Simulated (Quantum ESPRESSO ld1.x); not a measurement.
Sr I, configuration [Kr] 5s2. Method: scalar-relativistic Kohn-Sham, LDA (Slater exchange, VWN5 correlation), spin-polarised, spherical densities, point nucleus; computed with ld1.x of Quantum ESPRESSO 7.5.

Unscreened Slater integrals over Kohn-Sham orbitals (hartree). They are taken over the spin-up orbitals. Empty in this configuration: 4d.

\begin{tabular}{lr}
integral & value \\ \hline
F0(5s,5s) & 0.21118 \\
F0(5s,4p) & 0.26815 \\
G1(5s,4p) & 0.018422 \\
F0(5s,4s) & 0.27156 \\
G0(5s,4s) & 0.010719 \\
F0(5s,3d) & 0.28569 \\
G2(5s,3d) & 0.0053866 \\
F0(5s,4d) & 0.22974 \\
G2(5s,4d) & 0.084264 \\
F0(4p,4p) & 0.57522 \\
F2(4p,4p) & 0.30012 \\
F0(4p,4s) & 0.61461 \\
G1(4p,4s) & 0.41076 \\
F0(4p,3d) & 0.75127 \\
F2(4p,3d) & 0.16189 \\
G1(4p,3d) & 0.052710 \\
G3(4p,3d) & 0.049779 \\
F0(4p,4d) & 0.35388 \\
F2(4p,4d) & 0.13709 \\
G1(4p,4d) & 0.15186 \\
G3(4p,4d) & 0.089960 \\
F0(4s,4s) & 0.66414 \\
F0(4s,3d) & 0.84886 \\
G2(4s,3d) & 0.070586 \\
F0(4s,4d) & 0.36344 \\
G2(4s,4d) & 0.093986 \\
F0(3d,3d) & 1.8335 \\
F2(3d,3d) & 0.88935 \\
F4(3d,3d) & 0.56197 \\
F0(3d,4d) & 0.39192 \\
F2(3d,4d) & 0.042058 \\
F4(3d,4d) & 0.015770 \\
G0(3d,4d) & 0.012570 \\
G2(3d,4d) & 0.013336 \\
G4(3d,4d) & 0.0098264 \\
F0(4d,4d) & 0.26903 \\
F2(4d,4d) & 0.12247 \\
F4(4d,4d) & 0.076220 \\
\end{tabular}

The calculation behind this took 1.1 s of wall time on one thread (processor not recorded).
